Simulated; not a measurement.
All-electron atom: I9+ in [Kr] 4d(3/2: 3, 5/2: 5).

All-electron calculation, Dirac Kohn-Sham, BLYP, spin-unpolarised, spherical densities, finite nucleus; Fermi nuclear charge, rms radius 4.75 fm. Program: a radial shooting solver on a logarithmic mesh with Libxc functionals.

Energy parts (eV):
part                       energy
total                 -193090.236
kinetic                204694.835
electron-nucleus      -462736.972
Hartree                 69778.119
exchange-correlation    -4826.218

Orbitals (lengths in bohr, moments of r in powers of bohr):
orbital  occ.  eigenvalue (eV)     <r^2>      <r>  <1/r>      <r^4>
1s1/2       2        -33114.58  0.001005  0.02722  56.84  2.642e-06
2s1/2       2        -5241.962   0.01613   0.1167  13.27  0.0004490
2p1/2       2        -4928.339   0.01192  0.09844  13.25  0.0002866
2p3/2       4        -4629.406   0.01321   0.1041  12.22  0.0003439
3s1/2       2        -1175.388    0.1125   0.3136  4.734    0.01926
3p1/2       2        -1045.698    0.1072   0.3037  4.646    0.01834
3p3/2       4        -989.3243    0.1152   0.3152  4.391    0.02110
3d3/2       4        -760.8095   0.09682   0.2859  4.247    0.01713
3d5/2       6        -748.9354   0.09915   0.2896  4.182    0.01789
4s1/2       2        -321.3601    0.5965   0.7274  1.937     0.5161
4p1/2       2        -275.3089    0.6455   0.7540  1.837     0.6196
4p3/2       4        -263.6916    0.6887   0.7791  1.757     0.7040
4d3/2       3        -188.3678    0.8387   0.8527  1.549      1.115
4d5/2       5        -186.3907    0.8550   0.8611  1.530      1.157

The highest occupied level is 4d5/2 at -186.39 eV. Summed over all electrons, <r^2> = 14.02 bohr^2, which gives a Langevin (diamagnetic) susceptibility term of -11.1 x 10^-6 cm^3/mol. The electron density at the nucleus is 2.49e+05 e/bohr^3. The density falls to 0.001 e/bohr^3 at r = 2.18 bohr. For comparison, the ionisation energy in NIST's Atomic Spectra Database is 197 eV (theoretical). In exact Kohn-Sham theory the highest level is minus the ionisation energy, but local and semilocal functionals leave it too shallow, through self-interaction and a potential that decays too fast; potentials with the right tail come closer.

Beside tabulated values, note that spin-unpolarised runs miss the spin-polarisation part of the exchange energy of open shells.

The calculation behind this took 0.11 s of wall time on one thread (processor not recorded).
